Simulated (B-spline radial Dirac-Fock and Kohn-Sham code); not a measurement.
The computed values come from a B-spline atomic structure program: relaxed Dirac-Fock hole states (ΔSCF) with Breit and QED corrections and a finite nucleus. Free atoms and ions in their tabulated ground configurations, energies from the vacuum level.

Task: Order these levels by binding energy, lowest first.
A. K⁺ 2p1/2
B. Re³⁺ 4p1/2
C. Ir⁶⁺ 4p3/2
D. Ra⁷⁺ 5p3/2
E. Ho²⁺ 4p1/2
F. Am³⁺ 5p1/2

Result: D (249.8 eV), A (310.3 eV), F (333.9 eV), E (371.4 eV), B (567.0 eV), C (597.3 eV).
